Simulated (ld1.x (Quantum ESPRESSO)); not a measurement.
Logarithmic derivatives: P, TM

| Quantity | Value |
| --- | --- |
| Element | P (Z = 15) |
| Generator | ld1.x (Quantum ESPRESSO) 7.5 |
| Type | norm-conserving Troullier–Martins (Kleinman–Bylander form) |
| Functional | PW91 |
| Relativity | scalar-relativistic |
| Frozen core | [He] |
| Valence charge | 13 |
| Reference configuration | 2s2 2p6 3s1.5 3p3.5 |
| Partial waves | 2s (bound): rc 0.75 bohr; 3d channel at 0.05 Ry: rc 0.90 bohr; 2p (bound): rc 0.85 bohr |
| Local potential | the p channel |
| Core correction | none |

Occupied shells without a wave of their own: 3p, 3s. They enter only through the test configuration that unscreens the potential.

The phase is arctan(r·u′/u) with u = r·R(r), unwrapped; energies in Ry, scanned from -15 to 5 Ry. A pole is an energy at which the radial function vanishes at the test radius. The pseudo phase is shifted by a multiple of π to meet the all-electron one at the reference energy, and phase errors are pseudo minus all-electron; the curves can meet again beyond the range given. Levels narrower than the energy grid can be missing from the lists of poles.

```
channel  radius (bohr)  reference energy (Ry)  poles, all-electron  poles, pseudo  unbroken range about the reference energy with phases within 0.05 rad  phase error 1 Ry above the reference energy (rad)
      s           1.00                 -12.85               -11.44         -11.42                                                              below 1.2                                             +0.001
      p           1.00                  -9.22                -8.01          -7.98                                                             below -0.1                                             +0.003
      d           1.00                   0.05                 none           none                                                        the whole range                                             -0.000
```

The potential misses its own reference levels by up to 0.6 eV.

Phases in the s channel:

```json
{"E (Ry)": "-15.00", "all-electron": "0.834", "pseudo": "0.843"}
{"E (Ry)": "-14.04", "all-electron": "0.089", "pseudo": "0.101"}
{"E (Ry)": "-13.08", "all-electron": "-1.101", "pseudo": "-1.101"}
{"E (Ry)": "-12.12", "all-electron": "-1.466", "pseudo": "-1.465"}
{"E (Ry)": "-11.16", "all-electron": "-1.600", "pseudo": "-1.598"}
{"E (Ry)": "-10.20", "all-electron": "-1.672", "pseudo": "-1.668"}
{"E (Ry)": "-9.24", "all-electron": "-1.720", "pseudo": "-1.715"}
{"E (Ry)": "-8.28", "all-electron": "-1.756", "pseudo": "-1.750"}
{"E (Ry)": "-7.32", "all-electron": "-1.787", "pseudo": "-1.780"}
{"E (Ry)": "-6.36", "all-electron": "-1.815", "pseudo": "-1.807"}
{"E (Ry)": "-5.40", "all-electron": "-1.843", "pseudo": "-1.833"}
{"E (Ry)": "-4.44", "all-electron": "-1.872", "pseudo": "-1.859"}
{"E (Ry)": "-3.48", "all-electron": "-1.902", "pseudo": "-1.887"}
{"E (Ry)": "-2.52", "all-electron": "-1.936", "pseudo": "-1.917"}
{"E (Ry)": "-1.56", "all-electron": "-1.975", "pseudo": "-1.951"}
{"E (Ry)": "-0.60", "all-electron": "-2.020", "pseudo": "-1.990"}
{"E (Ry)": "0.36", "all-electron": "-2.076", "pseudo": "-2.037"}
{"E (Ry)": "1.32", "all-electron": "-2.145", "pseudo": "-2.094"}
{"E (Ry)": "2.28", "all-electron": "-2.234", "pseudo": "-2.166"}
{"E (Ry)": "3.24", "all-electron": "-2.353", "pseudo": "-2.259"}
{"E (Ry)": "4.20", "all-electron": "-2.513", "pseudo": "-2.384"}
```

Time and hardware: the run behind this took 3.2 s on one thread (processor not recorded).
